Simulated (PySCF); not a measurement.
By single points with PBE0-D3(BJ)/def2-SVP, the state of multiplicity 1 lies within 0.02 eV of this one, so their order isn't settled. The geometry has Oh symmetry (within 0.05 Å) and had no frequency check at the DFT level, so a distortion to lower symmetry isn't ruled out.

Cartesian coordinates (Å):
```xyz
17

Mg     0.0006    -0.0003     0.0000
C      1.3679     1.3742     1.3675
O      2.0239     2.0354     2.0239
C      1.3751     1.3700    -1.3720
O      2.0338     2.0268    -2.0301
C      1.3684    -1.3682     1.3708
O      2.0250    -2.0252     2.0307
C      1.3731    -1.3695    -1.3720
O      2.0312    -2.0262    -2.0306
C     -1.3727     1.3665     1.3750
O     -2.0313     2.0220     2.0343
C     -1.3672     1.3700    -1.3667
O     -2.0254     2.0287    -2.0234
C     -1.3733    -1.3736     1.3689
O     -2.0324    -2.0322     2.0247
C     -1.3691    -1.3709    -1.3713
O     -2.0276    -2.0276    -2.0296
```
Charge 0, spin multiplicity 3.

Question: Give the total energy, dipole moment and spin population on the central atom (Mulliken) at the level PBE0-D3(BJ)/def2-SVP (PySCF).

Answer: 
The total energy comes out as -1104.7375 Ha and the dipole moment is 0.00 D. The spin population on the central atom (Mulliken) comes out as 0.38.
